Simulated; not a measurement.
Question: These are the eigenvalues of the occupied orbitals of an atom or ion with whole-number occupations (eV). Calculated with a radial shooting solver on a logarithmic mesh with Libxc functionals: scalar-relativistic Kohn-Sham, r2SCAN, spin-polarised, spherical densities, finite nucleus; meta-GGA in the generalised Kohn-Sham scheme; Fermi nuclear charge, rms radius of each element as measured or else 0.836 A^(1/3) + 0.57 fm.

1s down: -93455.69
1s up: -93455.69
2s up: -17008.82
2s down: -17008.57
2p up: -14529.59
2p down: -14529.38
3s up: -4243.795
3s down: -4242.492
3p up: -3535.065
3p down: -3533.710
3d up: -2831.579
3d down: -2830.450
4s up: -1094.518
4s down: -1092.425
4p up: -860.3967
4p down: -858.4245
4d up: -594.9908
4d down: -593.0094
4f up: -304.9004
4f down: -302.7650
5s up: -292.4725
5s down: -290.9199
5p up: -223.6233
5p down: -222.1021
5d up: -143.6420
5d down: -142.2115

Which element is it, and in what charge state? The configuration may be excited. Open shells, if any, are filled with parallel spins first.

Answer: Z = 84, polonium, charge +8: Po8+ in [Xe] 4f13 5d9. The list shows which subshells hold electrons but not how many an open one holds; the 1s level, -3434.4 hartree, gives Z - s = 82.9 by -(Z - s)^2/2, which with screening and relativity narrows Z to a few neighbours, and the depths of the outer levels then fix element, charge and occupations together.

Timing: the calculation behind this took 0.34 s of wall time on one thread (processor not recorded).
